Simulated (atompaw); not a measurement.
## How hard is this Br PAW (atompaw) potential?

| Quantity | Value |
| --- | --- |
| Element | bromine |
| Generator | atompaw 4.2.0.5 |
| Type | PAW |
| Functional | PBE |
| Relativity | scalar-relativistic |
| Frozen core | [Ar] |
| Valence charge | 17 |
| Reference configuration | 3d10 4s1 4p6 |
| Partial waves | 4s (bound): rc 1.50 bohr; 4s channel at -0.9 Ry: rc 1.50 bohr; 4p (bound): rc 1.50 bohr; 4p channel at 0.85 Ry: rc 1.45 bohr; 3d (bound): rc 0.85 bohr; 3d channel at -3.7 Ry: rc 0.85 bohr |
| Local potential | ultrasoft scheme with l = 3 at -0.5 Ry, radius 1.05 bohr |
| Core correction | smooth core density matched at 1.50 bohr |
| Augmentation charge | sinc compensation charge, radius 1.35 bohr; PAW radius 1.50 bohr; waves and projectors: custom rrkj vanderbiltortho |

The pseudo-atom Hamiltonian at the reference potential is diagonalised in spherical Bessel functions j_l(qr) that vanish at 20 bohr, with q² up to the cutoff. All-electron valence levels (Ry): 4s -1.5380, 4p -0.6217, 3d -5.0174.

**Question.** How do the lowest levels (Ry) of each channel move with the cutoff, and are there ghosts?

**Answer.**

| cutoff (Ry) | s #1 | s #2 | p #1 | p #2 | d #1 | f #1 | Σ f·Δε (mRy) |
| --- | --- | --- | --- | --- | --- | --- | --- |
| 8 | -1.5227 | -0.0347 | -0.6108 | 0.0311 | 0.0694 | 0.1178 | 50947.2 |
| 25 | -1.5378 | -0.0358 | -0.6216 | 0.0308 | -0.0909 | 0.1178 | 49265.0 |
| 50 | -3.0438 | -1.5380 | -0.6217 | 0.0308 | -2.5297 | 0.1178 | 24876.0 |
| 100 | -4.2163 | -1.5381 | -0.6218 | 0.0308 | -4.8435 | 0.1178 | 1737.7 |
| 180 | -4.2397 | -1.5381 | -0.6218 | 0.0308 | -5.0145 | 0.1178 | 27.6 |
| 400 | -4.2397 | -1.5381 | -0.6218 | 0.0308 | -5.0172 | 0.1178 | 0.0 |

Result: ghost state, extra bound levels that the all-electron valence spectrum of the same l lacks: s at -57.7 eV (a true bound ghost makes a file unfit for plane-wave use); 10 mRy is reached at 230 Ry and 1 mRy at over 300 Ry.

The atompaw run behind this took 7.2 s on one thread (processor not recorded).
